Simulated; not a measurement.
Species: InO, charge 0, doublet. InO (SMILES [In]=[O], doublet).
B3LYP-D3(BJ)/def2-TZVP minimum from the program:
```
In
O 1 1.9430
```
Charge 0, spin multiplicity 2.

Quantity: atomisation energy (electronic, to ground-state atoms), in kcal/mol. Open shells are spin-unrestricted; no spin-orbit coupling. Cores are frozen in correlated methods (noble-gas shells, and filled d and f shells in the p block). Past Kr the def2 sets carry scalar-relativistic core potentials. CBS(X,Y): correlation extrapolated as X^-3, Hartree-Fock from the larger set. A bracket is a step between two methods taken in the basis named. For partners of very few electrons the exact lower level stands in for a higher one. Spin-orbit terms, left out, reach several kcal/mol for Br and I, and more for heavier atoms. The UHF reference of InO ([O]=[In], doublet) is spin-contaminated (<S^2> up to 0.04 over the pure value in the sets run). The determinant of InO ([O]=[In], doublet) is a saddle point of the SCF energy; a lower one exists, which strains HF and MP2.

CCSD(T)/CBS(def2-TZVPP,def2-QZVPP) + [CCSDT(Q) - CCSD(T)]/def2-QZVPP + [CCSDTQ - CCSDT(Q)]/def2-SVP gives 83.6 kcal/mol.

Q: What does PBE/def2-TZVPD give here, and how do the other levels compare?

A: PBE gives 93.6 kcal/mol, 10.0 kcal/mol above it. Differences of the others: B3LYP/def2-TZVPD -1.2; PBE0/def2-TZVPD -3.8; CCSD(T)/CBS(def2-TZVPP,def2-QZVPP) -1.4 kcal/mol.
